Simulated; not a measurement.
Results at the PBE0-D4/def2-TZVP geometry: HOMO–LUMO gap (ωB97M-V/def2-TZVPP) 12.61 eV; HOMO–LUMO gap (B3LYP/def2-TZVPP) 8.24 eV; HOMO–LUMO gap (PBE0/def2-TZVPP) 8.70 eV.

Each molecule was computed in one conformer, which needn't be the lowest.

(1) Which molecule gave them?
A. `COB(C)O[SiH3]`
B. `COB(N)OC`
C. `OB(Cl)O[SiH3]`
D. `C=CB(C=C)C=C`

## Answers

(1) A. The others give `OB(Cl)O[SiH3]`: 13.03, 8.58, 9.12; `COB(N)OC`: 11.94, 7.66, 8.25; `C=CB(C=C)C=C`: 9.76, 5.17, 5.57.

B3LYP here is the variant with VWN-RPA as its local correlation; programs differ in this.

Wall times of runs on species here: PBE0-D4/def2-TZVP vibrational analysis (2 runs), 87 s to 2.2 min each. They ran on 4 to 8 threads of Arm Neoverse V1 or Intel Xeon Platinum 8375C. Shared hosts; development build.
